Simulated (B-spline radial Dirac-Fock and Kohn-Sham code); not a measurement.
## The Cu-like isoelectronic sequence (29 electrons), Z = 81 to 96

Model: ΔSCF Dirac-Fock with Breit, self-energy and vacuum polarisation, finite nucleus, configuration average. Program: a radial finite-basis atomic code. Binding energies in eV, tabulated ground configurations ([Ar] 3d10 4s1 throughout). No correlation.

```
  ion    2p1/2   3p3/2   3d3/2  outermost level  NIST ionisation energy
Tl⁵²⁺  17617.3  5688.0  5250.2      3165.1 (4s)            3164.7 ± 1.9
Pb⁵³⁺  18209.3  5881.2  5435.9      3282.2 (4s)              3282.1 ± 2
Bi⁵⁴⁺  18814.7  6077.8  5625.0      3401.8 (4s)            3401.8 ± 2.4
Po⁵⁵⁺  19433.9  6277.7  5817.3      3523.9 (4s)            3524.2 ± 2.5
At⁵⁶⁺  20067.3  6481.0  6013.1      3648.7 (4s)                3649 ± 3
Rn⁵⁷⁺  20715.1  6687.7  6212.1      3776.0 (4s)                3777 ± 3
Fr⁵⁸⁺        ?       ?       ?                ?                       ?
Ra⁵⁹⁺  22055.6  7111.3  6620.4      4038.8 (4s)                4040 ± 4
Ac⁶⁰⁺  22748.9  7328.2  6829.6      4174.3 (4s)                4175 ± 4
Th⁶¹⁺  23458.2  7548.5  7042.2      4312.5 (4s)                4313 ± 4
Pa⁶²⁺  24184.0  7772.3  7258.2      4453.6 (4s)                4454 ± 5
 U⁶³⁺  24926.4  7999.5  7477.6      4597.5 (4s)                4598 ± 5
Np⁶⁴⁺  25686.4  8230.2  7700.4      4744.5 (4s)               4744 ± 24
Pu⁶⁵⁺  26463.9  8464.4  7926.7      4894.3 (4s)               4890 ± 30
Am⁶⁶⁺  27259.9  8702.1  8156.5      5047.3 (4s)               5050 ± 40
Cm⁶⁷⁺  28074.9  8943.2  8389.7      5203.4 (4s)               5200 ± 40
```

Question: Fill in the row of Fr⁵⁸⁺.

Answer: 2p1/2 21377.7, 3p3/2 6897.8, 3d3/2 6414.6, outermost 3906.0 (4s), NIST 3907 ± 4 eV.

NIST's values are for the lowest levels; a dash marks a value that is missing or belongs to another shell. Their kind here: semi-empirical, theoretical. 

Values without a named source are computed, but for edge energies of neutral atoms, which are taken from tables.
